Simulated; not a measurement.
Program: an electronic-structure code.

The input (input.yaml):

```yaml
accuracy: low
crystal:
  lattice:
    - [5.9, 0.0, 0.0]
    - [-4.425, 7.664325, 0.0]
    - [0.0, 0.0, 4.6846]
  atoms:
    - { symbol: Ti, position: [0.03699857, 0.03054138, -0.02056363] }
    - { symbol: Ti, position: [0.19993562, 0.22602351, 0.51951723] }
    - { symbol: Ti, position: [-0.04516894, 0.33527441, 0.03838634] }
    - { symbol: Ti, position: [0.1223604, 0.53111143, 0.50063441] }
    - { symbol: Ti, position: [-0.02482235, 0.65384104, -0.00468556] }
    - { symbol: Ti, position: [0.1722821, 0.87904123, 0.47243707] }
    - { symbol: Ti, position: [0.44979771, -0.03500031, -0.02291298] }
    - { symbol: Ti, position: [0.6635175, 0.1781956, 0.52075718] }
    - { symbol: Ti, position: [0.47359613, 0.32243983, 0.01714411] }
    - { symbol: Ti, position: [0.66453395, 0.53422816, 0.44133419] }
    - { symbol: Ti, position: [0.48376906, 0.67319075, -0.09880427] }
    - { symbol: Ti, position: [0.66481554, 0.88801078, 0.50427109] }
    - { symbol: H, position: [0.85116879, 0.79666634, 0.25109285] }
basis:
  ecutwfc: 420.0
kpoints:
  mp_grid: { grid: [3, 2, 3] }
hamiltonian:
  xc: lda
scf:
  occupations: { method: fermi_dirac, width: 0.1 }
  lower_state_search: "off"
  max_iter: 2
md:
  timestep: 0.5
  n_steps: 25
  ensemble: nvt_langevin
  temperature: 1260.0
  initial_velocities: maxwell_boltzmann
  seed: 747981
  friction: 0.02
```

Command:

```bash
$ dft run input.yaml --threads 2 --pin off --max-ram 5120MiB --backend cpu --events-out ev --progress --plain --runs-dir out
```

Problem. Does this input run?

Solution. No converged result was reached.

```
[...]
Error: did not converge after 2 iterations: dr2 = 3.57e-2 (threshold 1.30e-8), under the density mixer `msr1`, which `scf.mixing.algorithm: auto` chose by the deck's other keys (type `scf.mixing.algorithm: msr1` to keep it); raise `scf.max_iter`, which need not help a stalled SCF, or adjust the mixing (`scf.mixing`) or, under a smearing, its width (`scf.occupations.width`, in either direction: another width is another result); the deck sets no `scf.convergence.dr2_threshold`, so that threshold …
```

Time and hardware: the run behind this (13 atoms in its input, 2 SCF iterations) lasted 6 s of wall time on 2 threads of Arm Neoverse V1, with a peak memory of 0.53 GiB. The host was shared, and the program was a development build.
